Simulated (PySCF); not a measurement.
# NQR parameters of MoCp(NO)2F ([O+]#[N]->[Mo-]1234([F])(<-[N]#[O+])<-[cH]5[cH]->1[cH]->2[cH-]->3[cH]->45, C$_{5}$H$_{5}$FMoN$_{2}$O$_{2}$)

Bonds: Mo1-C2, Mo1-C3, Mo1-C4, Mo1-C5, Mo1-C6, Mo1-N12, Mo1-N14, Mo1-F16, C2-C3, C2-C6, C3-C4, C4-C5, C5-C6, N12-O13, N14-O15. C2 carries H7; C3 carries H8; C4 carries H9; C5 carries H10; C6 carries H11.

[PySCF integrals, density fitting: field gradients with picture change; PBE0/pcSseg-1 (x2c-TZVPall-2c with s functions decontracted on Mo), spin–orbit X2C-1e with SNSO screening, no solvent, Gaussian nuclear model, PBE0-D3(BJ)/def2-SVP geometry]

Quadrupole moments (barn): 95Mo -0.022, 17O -0.02558, 14N 0.02044. Density functionals give field gradients at transition metals only roughly, most of all for d10 centres.

Q: Give Vzz, the asymmetry η and eQq/h.

A: 
| nucleus | atoms | Vzz (au) | η | eQq/h (MHz) |
| --- | --- | --- | --- | --- |
| 95Mo | Mo1 | 1.003 | 0.79 | -5.19 |
| 17O | O13/O15 | -1.581 | 0.34 | 9.51 |
| 14N | N12/N14 | 0.711 | 0.53 | 3.41 |

Q: What do the heavy atoms' gradients become without picture change?

A: 
```
atoms  with picture change  without
  Mo1                1.003    1.021
```

Vzz in au. Without picture change the untransformed operator acts on decoupled orbitals, whose amplitude near the nucleus is too large.

Timing: the PySCF run behind this (16 atoms in its input) took 7.2 min of wall time on one thread of Intel Xeon 6975P-C, with a peak memory of 2.1 GiB. The host was shared, so the time is rough.
